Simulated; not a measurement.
Reactions of CH3AlClNS, SMILES `N=[CH][Al]([SH])[Cl]`.

Computed with an electronic-structure code on PBE0-D4/def2-TZVP structures; ΔE is electronic, products minus reactants. CCSD(T)/CBS adds triple-zeta CCSD(T) − MP2 to the extrapolated MP2 energy (def2 sets, frozen cores). This one scheme is used for every species, atoms too. Functionals use def2-TZVPP. Open shells (•) are unrestricted, without spin–orbit coupling. Spin–orbit coupling would lower the free atoms: a little for Al, C, Cl, S. For Br outer-core shells are correlated without core-valence functions, so the limit isn't a true one: a few kJ/mol of doubt a bond, and 10 to 20 or more in all where bonds break to atoms. Scalar relativity is left out up to krypton. Each species was taken in one conformer, which may not be the lowest.

```csv
reaction,CCSD(T)/CBS(def2) (kcal/mol)
`N=[CH][Al]([SH])[Cl]` → Al• + C• + Cl• + 3 H• + N• + S•,668.9
`N=[CH][Al]([SH])[Cl]` + NH₃ → `[NH2][Al]([SH])[Cl]` + `C=N`,-23.5
`N=[CH][Al]([SH])[Cl]` + BH₃ → `[BH2][Al]([SH])[CH]=N` + HCl,?
`N=[CH][Al]([SH])[Cl]` + `CC[SiH2][SiH3]` → `[CH3][Al]([SH])[Cl]` + `N=CC[SiH2][SiH3]`,-11.5
`N=[CH][Al]([SH])[Cl]` + silanol → `[SiH3][O][Al]([SH])[Cl]` + `C=N`,?
`N=[CH][Al]([SH])[Cl]` + HBr → `[SH][Al]([Cl])[Br]` + `C=N`,-40.3
`N=[CH][Al]([SH])[Cl]` + `C[SiH2]O[SiH3]` → `[SiH3][O][Al]([SH])[Cl]` + `C[SiH2]C=N`,-10.5
`N=[CH][Al]([SH])[Cl]` + H–F → `[F][Al]([SH])[Cl]` + `C=N`,?
`N=[CH][Al]([SH])[Cl]` + `SS` → `[SH][Al]([SH])[Cl]` + `N=CS`,-34.9
`N=[CH][Al]([SH])[Cl]` + `CC(F)Cl` → `[SH][Al]([Cl])[Cl]` + `CC(F)C=N`,-49.2
```

(1) Fill in the missing values. (Best estimate.)

Largest T1 diagnostic: 0.018, for Al•.

Results:

(1) The program gave: `N=[CH][Al]([SH])[Cl]` + BH₃ → `[BH2][Al]([SH])[CH]=N` + HCl: +45.2 kcal/mol; `N=[CH][Al]([SH])[Cl]` + silanol → `[SiH3][O][Al]([SH])[Cl]` + `C=N`: -40.0 kcal/mol; `N=[CH][Al]([SH])[Cl]` + H–F → `[F][Al]([SH])[Cl]` + `C=N`: -44.4 kcal/mol.

Wall-clock times of runs on species here (2 to 14 atoms): PBE0-D4/def2-TZVPP single point (24 runs), 0.15 to 8.6 s each on 2 to 4 threads; PBE0-D4/def2-TZVP relaxation (24 runs), 0.65 s to 2 min each on 2 to 4 threads; CCSD(T)/def2-TZVPP single point (24 runs), 0.25 s to 14 min each on 2 to 4 threads, plus one NVIDIA H100 GPU for one of the runs; PBE0-D4/def2-TZVP vibrational analysis (20 runs), 1.2 s to 6.1 min each on 2 to 4 threads. They ran on various AMD EPYC and Arm Neoverse processors (where recorded). Some hosts and some GPUs were shared, and the program was a development build.
